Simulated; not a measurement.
Results of a calculation; reference values are marked as such.
All-electron atom: Ta+ in [Xe] 4f14 5d3 7s1 (not the ground configuration).

Level of theory: Dirac Kohn-Sham, BP86, spin-unpolarised, spherical densities, point nucleus; open shells fill j = l - 1/2 first (a radial shooting solver on a logarithmic mesh with Libxc functionals).

Energy parts (hartree):
| part | energy |
|---|---|
| total | -15627.2684 |
| kinetic | 17546.9921 |
| electron-nucleus | -38950.8276 |
| Hartree | 6095.6219 |
| exchange-correlation | -319.0549 |

Orbitals (lengths in bohr, moments of r in powers of bohr; r(90%) holds 90 % of the orbital's charge):
| orbital | occ. | eigenvalue (hartree) | <r> | <r^2> | r(90%) | <1/r> |
|---|---|---|---|---|---|---|
| 1s1/2 | 2 | -2473.190 | 0.01866 | 0.0004785 | 0.0339 | 85.48 |
| 2s1/2 | 2 | -424.9456 | 0.07832 | 0.007314 | 0.122 | 20.76 |
| 2p1/2 | 2 | -406.1087 | 0.06486 | 0.005232 | 0.108 | 20.72 |
| 2p3/2 | 4 | -359.4077 | 0.07271 | 0.006435 | 0.118 | 17.50 |
| 3s1/2 | 2 | -97.64799 | 0.2043 | 0.04784 | 0.300 | 7.616 |
| 3p1/2 | 2 | -89.28175 | 0.1942 | 0.04397 | 0.292 | 7.529 |
| 3p3/2 | 4 | -79.22863 | 0.2088 | 0.05059 | 0.312 | 6.699 |
| 3d3/2 | 4 | -65.11340 | 0.1829 | 0.03932 | 0.285 | 6.591 |
| 3d5/2 | 6 | -62.92436 | 0.1874 | 0.04114 | 0.291 | 6.394 |
| 4s1/2 | 2 | -20.22053 | 0.4586 | 0.2377 | 0.659 | 3.196 |
| 4p1/2 | 2 | -16.77270 | 0.4644 | 0.2458 | 0.676 | 3.085 |
| 4p3/2 | 4 | -14.45756 | 0.4975 | 0.2817 | 0.724 | 2.796 |
| 4d3/2 | 4 | -8.79601 | 0.5165 | 0.3095 | 0.775 | 2.578 |
| 4d5/2 | 6 | -8.37083 | 0.5279 | 0.3233 | 0.792 | 2.509 |
| 4f5/2 | 6 | -1.34053 | 0.6340 | 0.5115 | 1.06 | 2.018 |
| 4f7/2 | 8 | -1.26768 | 0.6450 | 0.5307 | 1.08 | 1.988 |
| 5s1/2 | 2 | -3.07276 | 1.102 | 1.365 | 1.59 | 1.222 |
| 5p1/2 | 2 | -2.07617 | 1.221 | 1.691 | 1.79 | 1.089 |
| 5p3/2 | 4 | -1.75504 | 1.326 | 1.998 | 1.95 | 0.9872 |
| 5d3/2 | 3 | -0.52207 | 1.975 | 4.607 | 3.07 | 0.6566 |
| 5d5/2 | 0 | -0.49695 | 2.038 | 4.908 | 3.17 | 0.6350 |
| 7s1/2 | 1 | -0.18562 | 6.766 | 50.48 | 9.39 | 0.1849 |

The highest occupied level is 7s1/2 at -5.051 eV. The configuration is held as typed, so some empty levels lie below it. Summed over all electrons, <r^2> = 91.83 bohr^2, which gives a Langevin (diamagnetic) susceptibility term of -72.7 x 10^-6 cm^3/mol. The density falls to 0.001 e/bohr^3 at r = 3.75 bohr.

Run on one thread of a shared host, so times are rough (Intel(R) Xeon(R) Platinum 8375C CPU @ 2.90GHz): 0.21 s of CPU time, 0.21 s wall, 16 iterations on 2686 mesh points.
